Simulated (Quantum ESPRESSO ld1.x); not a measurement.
Species: the americium ion Am+. Configuration: [Rn] 5f6.5 7s1.5 (fractional occupations, a model configuration). All-electron calculation, Dirac Kohn-Sham, PBEsol, spin-unpolarised, spherical densities, point nucleus; open shells fill j = l - 1/2 first. Program: ld1.x of Quantum ESPRESSO 7.5.

Normalised radial functions P(r) = r R(r) (large component), r in bohr:

```
   r/bohr * 5f5/2, o 7s1/2 (the largest magnitude, 0.922, reaches the edge; | marks zero, & curves that meet)
0.0009939                             *o
 0.001369                             *o
  0.00187                             *o
 0.002575                             *o
 0.003546                             *o
 0.004845                             *o
 0.006672                             *o
 0.009188                             *o
  0.01255                             &
  0.01729                            o*
  0.02361                            o*
  0.03252                           o *
  0.04479                           o |*
  0.06118                             o *
  0.08426                             | o *
    0.116                             |  o   *
   0.1585                             o           *
   0.2183                         o   |             *
   0.2982                           o |          *
   0.4107                             *   o
   0.5656              *              |    o
   0.7727   *                       o |
    1.064  *                 o        |
    1.454        *                o   |
    2.002                *            |       o
    2.757                      *      |                o
    3.766                          *  |                o
    5.187                            *|         o
    7.143                             *  o
    9.758                             *o
```

5f5/2: eigenvalue -11.368 eV, 1 radial node at r = 0.407 bohr, <r> = 1.29 bohr, 90 % of the charge inside 2.10 bohr. 7s1/2: eigenvalue -9.711 eV, 6 radial nodes at r = 0.0145, 0.0601, 0.155, 0.338, 0.713, 1.65 bohr, <r> = 3.61 bohr, 90 % of the charge inside 5.20 bohr.

The calculation behind this took 1 s on one thread (processor not recorded).
